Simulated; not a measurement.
Coulomb parameter of the 5f shell of the neptunium ion Np3+ in the model configuration [Rn] 5f3 7p1, as a second difference U = [E(n + 1) + E(n - 1) - 2 E(n)] / (1)^2 with all orbitals relaxed. "Bare": the charge of the atom changes with n. "Screened": the 7p shell takes up the change at fixed total charge, which measures U(5f,5f) + U(7p,7p) - 2 U(5f,7p). Calculated with a radial shooting solver on a logarithmic mesh with Libxc functionals: Dirac Kohn-Sham, PBEsol, spin-unpolarised, spherical densities, point nucleus; open shells are shared between the two j in proportion to 2j + 1.

case,configuration,E - E(n) (eV)
start,[Rn] 5f3 7p1,0.000
bare +1,[Rn] 5f4 7p1,-26.786
bare -1,[Rn] 5f2 7p1,41.014
screened +1,[Rn] 5f4,-12.857
screened -1,[Rn] 5f2 7p2,17.715

U(bare) = 14.228 eV, U(screened by 7p) = 4.858 eV.

Timing: 5 timed runs behind this needed 0.29 to 0.31 s of wall time each (median 0.3 s), on one thread (processor not recorded).
